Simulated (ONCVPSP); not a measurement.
**thorium (Th) ONCV: all-electron and pseudo phase curves**

```
Element                 : Th (Z = 90)
Generator               : ONCVPSP 4.0.1
Type                    : optimised norm-conserving Vanderbilt (ONCV)
Functional              : LDA (Perdew-Zunger)
Relativity              : fully relativistic
Frozen core             : [Xe] 4f14 5d10
Valence charge          : 12
Reference configuration : 6s2 6p6 6d2 7s2
Partial waves           : 6s+7s: rc 2.70 bohr, ncon 4, nbas 9, qcut 3.5 1/bohr, 3 projectors, debl 2.8 Ha; 6p: rc 2.00 bohr, ncon 4, nbas 8, qcut 3.6 1/bohr, 3 projectors, debl 0.5 Ha; 6d: rc 4.00 bohr, ncon 3, nbas 8, qcut 4.5 1/bohr, 2 projectors, debl 3.1 Ha; f scattering state at 0.19 Ha: rc 3.20 bohr, ncon 4, nbas 8, qcut 3.5 1/bohr, 1 projector
Local potential         : polynomial inside 1.60 bohr (lpopt 3, dvloc0 0 Ha)
Core correction         : Teter function, fcfact 3, rcfact 1.5
```

Open shells are filled in proportion to 2j + 1.

In the p channel the program set the typed energies aside and used -0.788, 0.250, 0.750 Ha (j = l + 1/2; the other j can differ). In the f channel the program set the typed energies aside and used -0.131 Ha (j = l + 1/2; the other j can differ).

The phase is arctan(r·R′/R) of the radial function R(r), unwrapped; energies in Ha, scanned from -3 to 5 Ha. A pole is an energy at which the radial function vanishes at the test radius. The pseudo phase is shifted by a multiple of π to meet the all-electron one at the reference energy, and phase errors are pseudo minus all-electron; the curves can meet again beyond the range given. Levels narrower than the energy grid can be missing from the lists of poles.

```csv
channel,radius (bohr),reference energy (Ha),"poles, all-electron","poles, pseudo",unbroken range about the reference energy with phases within 0.05 rad,phase error 1 Ha above the reference energy (rad)
s,2.73,-0.17,"-1.59, 2.06","-1.59, 2.06, 3.52",below 3.4,-0.000
p3/2,2.03,-0.79,0.85,0.85,below 3.6,+0.000
p1/2,2.03,-1.08,0.05,0.05,the whole range,+0.000
d5/2,4.06,-0.11,"0.04, 1.51, 3.85","0.04, 1.47, 3.76",below 0.4,-0.024
d3/2,4.06,-0.13,"0.00, 1.45, 3.76","0.00, 1.42, 3.71",below 0.4,-0.016
f7/2,3.25,-0.13,"-0.08, 1.66, 4.52","-0.07, 2.31, 4.48",-0.2 to 0.1,+0.978
f5/2,3.25,-0.13,"-0.11, 1.64, 4.48","-0.10, 2.33, 4.48",-0.2 to 0.0,+0.931
```

Note: ghosts flagged at negative energy: p3/2 at -970.2 eV; GHOST(+) flagged for s at 94.8 eV, p3/2 at 141.4 eV. A true bound ghost makes a file unfit for plane-wave use.

Phases in the d3/2 channel:

```tsv
E (Ha)	all-electron	pseudo
-2.98	1.457	1.457
-2.54	1.446	1.446
-2.10	1.431	1.431
-1.66	1.409	1.409
-1.22	1.374	1.374
-0.78	1.298	1.298
-0.34	0.860	0.858
0.10	-1.696	-1.698
0.54	-3.261	-3.374
0.98	-4.554	-4.566
1.42	-4.705	-4.712
1.86	-4.815	-4.825
2.30	-5.266	-5.328
2.74	-7.615	-7.617
3.18	-7.779	-7.780
3.62	-7.839	-7.843
4.06	-7.885	-7.905
4.50	-7.951	-8.300
4.94	-8.212	-10.930
```

Time and hardware: the ONCVPSP run behind this took 7.7 s of wall time on one thread (processor not recorded).
